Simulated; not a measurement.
A set of 12 reactions (group exchange), with CCSD(T)/CBS values in kJ/mol:

```csv
reaction,ΔE
`[Cl][SnH]([Cl])[Cl]` + `OC(O)[SeH]` → `[Cl][SnH]([Cl])[SeH]` + `OC(O)Cl`,-3.5
`C=C(Cl)[SeH]` + `O=[CH][GeH3]` → `O=[CH][GeH2][SeH]` + `C=CCl`,-107.9
`B[SiH2]C#N` + `[InH3]` → `B[SiH2][InH2]` + `C#N`,-22.5
`O/C=C\F` + `[SiH3]Cl` → `O/C=C/[SiH2]Cl` + H–F,-106.0
`OBC(F)[SiH3]` + `[F][AlH2]` → `O[BH][AlH][F]` + `FC[SiH3]`,48.4
`C#CBBC` + BH₃ → `BBC` + `BC#C`,-2.5
`CSB(F)F` + `CCC(C)Cl` → `CC(Cl)B(F)F` + `CCSC`,81.3
`[SiH3]S[SiH2]S` + `F[SiH3]` → `F[SiH2][SiH2]S` + `[SiH3]S`,77.1
`C[Se][GaH][Cl]` + `ClBCl` → `C[Se]B(Cl)Cl` + `[Cl][GaH2]`,41.7
`C=C[CH2][GaH][Cl]` + `COC=O` → `C=CC(=O)OC` + `[CH3][GaH][Cl]`,-31.1
`O[SiH2][SiH]1CO1` + `CC(N)=S` → `NC(=S)[SiH2]O` + `C[SiH]1CO1`,-48.3
`[SiH3]/N=[CH]\[GeH3]` + `C=C(C)C=O` → `C=[C]([GeH3])C=O` + `C/C=N\[SiH3]`,-21.6
```

Calculated with an electronic-structure code (gas phase, PBE0-D4/def2-TZVP geometries, no zero-point term in ΔE). CCSD(T)/CBS is the MP2 limit (def2-TZVPP, def2-QZVPP) plus CCSD(T) − MP2 in def2-TZVPP, frozen cores. This one scheme is used for every species. Double bonds are as drawn, so ΔE can hold a change between cis and trans. Functionals use def2-TZVPP. B3LYP here is the variant with VWN-RPA as its local correlation; programs differ in this. Elements past krypton have def2 core potentials. For Ga, Ge, In, Se, Sn outer-core shells are correlated without core-valence functions, which leaves a few kJ/mol of doubt a bond. Scalar relativity is left out up to krypton. Each species was taken in one conformer, which may not be the lowest.

(1) Give the mean, mean absolute and largest difference (level minus CCSD(T)/CBS, kJ/mol) for: r2SCAN-D4, PBE0-D4, B3LYP-D4, ωB97X-V, ωB97M-V, r2SCAN, B3LYP, MP2/def2-TZVPP, SCS-MP2/def2-TZVPP, CCSD/def2-TZVPP, CCSD(T)/def2-TZVPP, HF/def2-QZVPP, SCS-MP2/def2-QZVPP, HF/CBS(def2). (Estimate.)

The largest T1 diagnostic in the set is 0.017, for `NC(=S)[SiH2]O` (customary mark 0.02).

CCSD(T)/CBS is a level of theory with its own doubt, and the functionals carry their triple-zeta basis error, so these figures describe this set and don't rank the functionals.

Answers

(1) The program gave:
| level | mean | mean absolute | largest |
| --- | --- | --- | --- |
| r2SCAN-D4 | 0.7 | 4.4 | 12.0 |
| PBE0-D4 | -0.6 | 3.8 | 10.0 |
| B3LYP-D4 | 2.0 | 3.9 | 14.5 |
| ωB97X-V | 2.7 | 5.2 | 21.8 |
| ωB97M-V | 1.2 | 3.4 | 11.3 |
| r2SCAN | 0.5 | 4.6 | 13.8 |
| B3LYP | 1.3 | 7.1 | 23.9 |
| MP2/def2-TZVPP | 0.6 | 4.6 | 10.5 |
| SCS-MP2/def2-TZVPP | 2.6 | 3.7 | 15.2 |
| CCSD/def2-TZVPP | 1.8 | 3.2 | 16.6 |
| CCSD(T)/def2-TZVPP | 1.2 | 1.7 | 5.3 |
| HF/def2-QZVPP | 6.9 | 13.5 | 79.3 |
| SCS-MP2/def2-QZVPP | 2.0 | 3.3 | 13.1 |
| HF/CBS(def2) | 6.9 | 13.5 | 79.4 |

Wall-clock times of runs on species here (2 to 14 atoms): PBE0-D4/def2-TZVPP single point (48 runs), 0.15 to 7.5 s each on 2 to 4 threads; r2SCAN-D4/def2-TZVPP single point (48 runs), 0.5 to 10 s each on 2 to 4 threads; B97M-V/def2-TZVPP single point (41 runs), 0.45 to 19 s each on 2 to 4 threads; CCSD(T)/def2-QZVPP single point (10 runs), 0.75 to 41 s each on 2 to 4 threads, plus one NVIDIA H100 GPU for one of the runs; PBE0-D4/def2-TZVP relaxation (48 runs), 0.76 s to 3.4 min each on 2 to 4 threads, plus one NVIDIA H100 GPU for 2 of the runs; PBE0-D4/def2-TZVP vibrational analysis (40 runs), 1.2 s to 7.4 min each on 2 to 4 threads, plus one NVIDIA H100 GPU for 2 of the runs. They ran on various AMD EPYC, Arm Neoverse and Intel Xeon processors (where recorded). Some hosts and some GPUs were shared, so the times are rough. The program was a development build.
